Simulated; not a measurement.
HIn, charge -1, doublet, geometry from GFN2-xTB (such geometries of metal compounds can be far from the true shape) (a state made from the parent by changing its charge; the spin is typed, not shown lowest) (core potentials on In) (a gas-phase anion, which may not be bound at this level).

The input:
Input:
```yaml
crystal:
  periodic: [false, false, false]
  atoms:
    - {symbol: In, position_ang: [-0.00000000, -0.00000000, -0.03576299]}
    - {symbol: H, position_ang: [0.00000000, 0.00000000, 1.75238670]}
basis:
  gaussian:
    orbitals: def2-TZVP
hamiltonian:
  xc: b3lyp
total_charge: -1
magnetization: {spin_polarized: true, initial_magnetization: 1}
```

Q: What does this run give for the total energy, number of basis functions, <S^2>?

A: 
The total energy is -190.7948 Eh and the number of basis functions is 56. The <S^2> is 0.752.

A gas-phase anion may not be bound at this level; its values then depend on the basis.
